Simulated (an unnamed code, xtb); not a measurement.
One start, two levels: GeH3(tBu) (intended: SMILES C[C](C)(C)[GeH3]), torsions set: Ge1-C2-C3-H9 = 90 deg, Ge1-C2-C4-H12 = 60 deg.

```xyz
17

Ge    -1.5820     0.9699     0.0597
C      0.1269    -0.0778    -0.0046
C      1.1552     0.5823     0.9074
C      0.6494    -0.0994    -1.4369
C     -0.1394    -1.5030     0.4674
H     -1.3595     2.4250    -0.2300
H     -2.5793     0.4714    -0.9443
H     -2.2391     0.8863     1.4065
H      1.0925     0.1752     1.9166
H      2.1638     0.4133     0.5327
H      0.9864     1.6582     0.9624
H      0.8404     0.9129    -1.7916
H     -0.0768    -0.5644    -2.1028
H      1.5797    -0.6636    -1.4992
H     -0.8954    -1.9791    -0.1570
H     -0.4926    -1.5050     1.4972
H      0.7700    -2.1024     0.4169
```
Charge 0, spin multiplicity 1.

With GFN2-xTB as run in xtb 6.7.1 the first stationary point (minimum) lies 0.078 eV below the start; the intended bonds are there; point group C3v.

What does PBE0/def2-TZVP, restricted as run in the unnamed code give from the same start?

The same connectivity: the first stationary point (minimum) lies 0.172 eV below the start; the intended bonds are there; point group C3v.
Bond lengths (Å): Ge1–C2 1.982, Ge1–H6 1.542, Ge1–H7 1.542, Ge1–H8 1.542, C2–C3 1.525, C2–C4 1.525, C2–C5 1.525, C3–H9 1.094, C3–H10 1.097, C3–H11 1.094, C4–H12 1.094, C4–H13 1.094, C4–H14 1.097, C5–H15 1.094 (the first ones only); angles (°): C2–Ge1–H6 110.3, C2–Ge1–H7 110.3, C2–Ge1–H8 110.3, H6–Ge1–H7 108.6, H6–Ge1–H8 108.6, H7–Ge1–H8 108.6, Ge1–C2–C3 109.0, Ge1–C2–C4 109.0, Ge1–C2–C5 109.0, C3–C2–C4 110.0, C3–C2–C5 110.0, C4–C2–C5 110.0, C2–C3–H9 111.9, C2–C3–H10 110.1 (the first ones only). The multiplicity was held at 1; other spin states were not compared, and one may lie lower. Bonds are judged by distance (1.2 times the sum of covalent radii, 1.32 for bridging hydrogen, 1.5 where pieces are held stiffly; atoms across a flat four-ring of two O, N, S or halogen bridges, and doubly bridged s-block atoms, are not joined).
